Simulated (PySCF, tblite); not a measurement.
Isomers of C8H12FN, one GFN2-xTB conformer each. Single-point energies are computed at PBE0/pcSseg-1 (PySCF, gas phase, no added dispersion term), electronic only.

| SMILES | GFN2-xTB relative energy (kJ/mol) |
| --- | --- |
| CC[C@@H]1C[C@H](C#N)C[C@@H]1F | 31.5 |
| CC(C)[C@@H]1C[C@H](C#N)[C@H]1F | 85.3 |
| [H]/N=C\[C@@]12CC[C@@H](C[C@H]1F)C2 | 0.0 |
| C=C[C@H]1C(F)=C(C)CN1C | 106.7 |
| C=C[C@H](C)C/C=C(\F)N=C | 187.1 |

Conformers: `[CH3:1][CH2:2][C@@H:3]1[CH2:4][C@H:5]([C:6]#[N:7])[CH2:8][C@@H:9]1[F:10]` with C1–C2–C3–C4 -69°, C2–C3–C4–C5 -165°, C3–C4–C5–C6 158°, C4–C5–C8–C9 -18°, C5–C8–C9–F10 111°; `[CH3:1][CH:2]([CH3:3])[C@@H:4]1[CH2:5][C@H:6]([C:7]#[N:8])[C@H:9]1[F:10]` with C1–C2–C4–C5 -66°, C2–C4–C5–C6 -133°, C4–C5–C6–C7 131°, C5–C6–C9–F10 -131°, C2–C4–C9–C6 134°; `[H]/[N:2]=[CH:3]\[C@@:4]12[CH2:5][CH2:6][C@@H:7]([CH2:8][C@H:9]1[F:10])[CH2:11]2` with N2–C3–C4–C5 -97°; `[CH2:1]=[CH:2][C@H:3]1[C:4]([F:5])=[C:6]([CH3:7])[CH2:8][N:9]1[CH3:10]` with C1–C2–C3–C4 116°, C2–C3–C4–F5 -53°, C4–C6–C8–N9 -11°, C6–C8–N9–C10 148°, C2–C3–N9–C8 -137°; `[CH2:1]=[CH:2][C@H:3]([CH3:4])[CH2:5]/[CH:6]=[C:7](\[F:8])[N:9]=[CH2:10]` with C1–C2–C3–C4 -121°, C2–C3–C5–C6 -64°, C3–C5–C6–C7 -121°, C6–C7–N9–C10 -179°.

**Question.** What does PBE0/pcSseg-1 give for the same structures?

**Answer.** 
```tsv
SMILES	PBE0/pcSseg-1 E (Eh)	PBE0/pcSseg-1 (kJ/mol)	GFN2-xTB (kJ/mol)	point group
CC[C@@H]1C[C@H](C#N)C[C@@H]1F	-466.07476	0.0	31.5	C1
[H]/N=C\[C@@]12CC[C@@H](C[C@H]1F)C2	-466.06774	18.4	0.0	C1
CC(C)[C@@H]1C[C@H](C#N)[C@H]1F	-466.04855	68.8	85.3	C1
C=C[C@H]1C(F)=C(C)CN1C	-466.02471	131.4	106.7	C1
C=C[C@H](C)C/C=C(\F)N=C	-466.01437	158.6	187.1	C1
```

GFN2-xTB puts [H]/N=C\[C@@]12CC[C@@H](C[C@H]1F)C2 lowest instead; measured from each level's own lowest isomer, the values differ by up to 31.5 kJ/mol (CC[C@@H]1C[C@H](C#N)C[C@@H]1F: 31.5 against 0.0). As drawn, the lowest has a C≡N group, which the highest lacks; the highest has a C=N bond and a C=C bond outside aromatic rings, which the lowest lacks.

**Question.** Which frontier levels, dipoles and rotational constants go with these structures?

**Answer.** 
```tsv
SMILES	HOMO (eV, PBE0/pcSseg-1)	LUMO (eV)	dipole (D)	A, B, C (MHz)
CC[C@@H]1C[C@H](C#N)C[C@@H]1F	-9.07	0.52	4.73	2106, 858.1, 690.1
[H]/N=C\[C@@]12CC[C@@H](C[C@H]1F)C2	-7.21	0.06	3.46	2077, 1307, 1096
CC(C)[C@@H]1C[C@H](C#N)[C@H]1F	-8.79	0.54	4.15	2083, 828.8, 690.3
C=C[C@H]1C(F)=C(C)CN1C	-6.20	0.13	1.66	1741, 1188, 756.0
C=C[C@H](C)C/C=C(\F)N=C	-6.92	-1.33	0.32	2473, 629.1, 529.5
```

**Question.** What happens when harmonic zero-point energies from GFN2-xTB frequencies are added?

**Answer.** 
| SMILES | ZPE (kJ/mol) | electronic (kJ/mol) | with ZPE (kJ/mol) |
| --- | --- | --- | --- |
| CC[C@@H]1C[C@H](C#N)C[C@@H]1F | 486.2 | 0.0 | 0.0 |
| [H]/N=C\[C@@]12CC[C@@H](C[C@H]1F)C2 | 491.8 | 18.4 | 24.1 |
| CC(C)[C@@H]1C[C@H](C#N)[C@H]1F | 482.3 | 68.8 | 65.0 |
| C=C[C@H]1C(F)=C(C)CN1C | 474.6 | 131.4 | 119.8 |
| C=C[C@H](C)C/C=C(\F)N=C | 470.1 | 158.6 | 142.5 |

The zero-point energies span 21.7 kJ/mol. The order is unchanged.

Wall-clock times with 22 atoms in the input, where recorded: PBE0/pcSseg-1 NMR shielding in PySCF (5 runs), 43 s to 3 min each. They ran on one thread of various AMD EPYC and Arm Neoverse processors (where recorded). The times give a sense of scale. Some hosts were shared with other jobs.
